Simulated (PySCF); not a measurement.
# Exact simulation of a proton spin system

Molecule: `c1c(C(OCC)=O)cccc1`, C$_{9}$H$_{10}$O$_{2}$.

Cartesian coordinates in Å; atom numbers follow the order of the lines, from 1:
```xyz
21

C     4.401    0.995   -0.255
C     3.632    1.039    1.045
O     2.231    1.193    0.825
C     1.532    0.081    0.565
O     2.023   -1.020    0.520
C     0.088    0.360    0.344
C    -0.753   -0.725    0.073
C    -2.112   -0.517   -0.138
C    -2.635    0.776   -0.081
C    -1.799    1.860    0.188
C    -0.439    1.655    0.401
H     4.138    0.097   -0.832
H     5.482    0.968   -0.051
H     4.188    1.885   -0.867
H     3.918    1.911    1.650
H     3.802    0.124    1.632
H    -0.314   -1.723    0.035
H    -2.768   -1.365   -0.349
H    -3.703    0.939   -0.247
H    -2.212    2.870    0.233
H     0.227    2.492    0.612
```

[PySCF 2.14: J: B3LYP/pcJ-1 (without the spin–dipole term); PBE0-D3(BJ)/def2-SVP structure; σ from GIAO-PBE0/pcSseg-1; non-relativistic Hamiltonian; fast rotation and ring inversion assumed for equivalent nuclei; no solvent; a single conformation]

Scale: TMS for 1H (reference shieldings calculated alike).

Shifts (ppm): H12/H13/H14 1.36, H15/H16 4.36.
Couplings (Hz): H12–H13, H12–H14, H13–H14: -14.1; H12–H15, H12–H16, H13–H15, H13–H16, H14–H15, H14–H16: 7.8; H15–H16: -11.8.

The 5-spin Hamiltonian (Zeeman plus full scalar coupling among like nuclei) was diagonalised exactly; lines are Lorentzian, 0.5 Hz wide, and the maxima above 3 % are listed with the tallest set to 100.

(1) Give the 1H peak list of this spin system at 80 MHz.

(2) And at 400 MHz?

(3) Among coupled protons with different shifts, which pair is furthest from first order, and how does the field change that?

Results:

(1) 
δ in ppm (height): 4.511 (12), 4.506 (12), 4.410 (46), 4.312 (48), 4.218 (16), 4.214 (16), 1.456 (50), 1.359 (100), 1.261 (44)

(2) 
δ in ppm (height): 4.389 (16), 4.370 (49), 4.350 (50), 4.331 (17), 1.380 (50), 1.360 (100), 1.341 (49)

(3) H12 and H15: Δν/J is about 30.8 at 80 MHz (close to first order) and 153.8 at 400 MHz (close to first order). J in Hz doesn't depend on the field, while Δν in Hz grows in proportion to it.

Unscaled 3J(H,H) at this level run about 10 % above measured values.

Wall time of the runs with 21 atoms in the input: PBE0/pcSseg-1 NMR shielding, 26 s; B3LYP/pcJ-1 indirect spin-spin coupling, 56 s. They ran on 2 threads of Intel Xeon 6975P-C. Each time covers all that its run computed. The hosts were shared, so the times are rough.
